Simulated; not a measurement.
Values are calculated unless marked as measured or tabulated.
Species: U+. Configuration: [Rn] 5f3 7s1.5 7p0.5 (fractional occupations, a model configuration). Code: a radial shooting solver on a logarithmic mesh with Libxc functionals. Model: Dirac Kohn-Sham, BLYP, spin-unpolarised, spherical densities, finite nucleus; open shells fill j = l - 1/2 first; Fermi nuclear charge, rms radius 5.8571 fm.

Normalised radial functions P(r) = r R(r) (large component), r in bohr:

r           6p3/2    7s1/2
0.00089    0.0010   0.0228
0.001053   0.0013   0.0253
0.001236   0.0018   0.0279
0.00145    0.0023   0.0307
0.001715   0.0032   0.0337
0.002013   0.0042   0.0366
0.002381   0.0057   0.0396
0.002794   0.0076   0.0423
0.003305   0.0102   0.0449
0.003879   0.0134   0.0468
0.004552   0.0175   0.0480
0.005384   0.0231   0.0482
0.006319   0.0298   0.0470
0.007474   0.0387   0.0439
0.008771   0.0490   0.0387
0.01029    0.0615   0.0311
0.01218    0.0768   0.0203
0.01429    0.0933   0.0071
0.0169     0.1119  -0.0093
0.01984    0.1296  -0.0265
0.02328    0.1452  -0.0439
0.02754    0.1563  -0.0598
0.03231    0.1579  -0.0700
0.03822    0.1458  -0.0718
0.04486    0.1170  -0.0622
0.05306    0.0663  -0.0385
0.06227    0.0000  -0.0042
0.07307   -0.0771   0.0366
0.08644   -0.1550   0.0766
0.1014    -0.2066   0.0996
0.12      -0.2139   0.0950
0.1408    -0.1608   0.0574
0.1653    -0.0497  -0.0071
0.1955     0.1040  -0.0829
0.2294     0.2385  -0.1332
0.2714     0.3067  -0.1332
0.3185     0.2596  -0.0719
0.3767     0.0892   0.0387
0.4421    -0.1407   0.1449
0.5188    -0.3524   0.2012
0.6137    -0.4578   0.1688
0.7202    -0.3879   0.0510
0.8519    -0.1410  -0.1188
0.9997     0.1914  -0.2580
1.173      0.5214  -0.3151
1.388      0.7705  -0.2544
1.629      0.8650  -0.0915
1.927      0.8153   0.1425
2.261      0.6682   0.3645
2.653      0.4816   0.5318
3.138      0.2973   0.6131
3.683      0.1633   0.5947
4.357      0.0739   0.4957
5.113      0.0291   0.3622
6.048      0.0088   0.2230
7.097      0.0022   0.1193
8.329      0.0004   0.0534
9.853      0.0001   0.0185
11.56      0.0000   0.0053
13.68      0.0000   0.0011
16.05      0.0000   0.0002

6p3/2: eigenvalue -28.417 eV, 4 radial nodes at r = 0.0623, 0.175, 0.402, 0.914 bohr, <r> = 1.88 bohr, 90 % of the charge inside 2.71 bohr. 7s1/2: eigenvalue -10.059 eV, 6 radial nodes at r = 0.0154, 0.0634, 0.163, 0.357, 0.759, 1.74 bohr, <r> = 3.69 bohr, 90 % of the charge inside 5.28 bohr.

The calculation behind this took 0.27 s on one thread (processor not recorded).
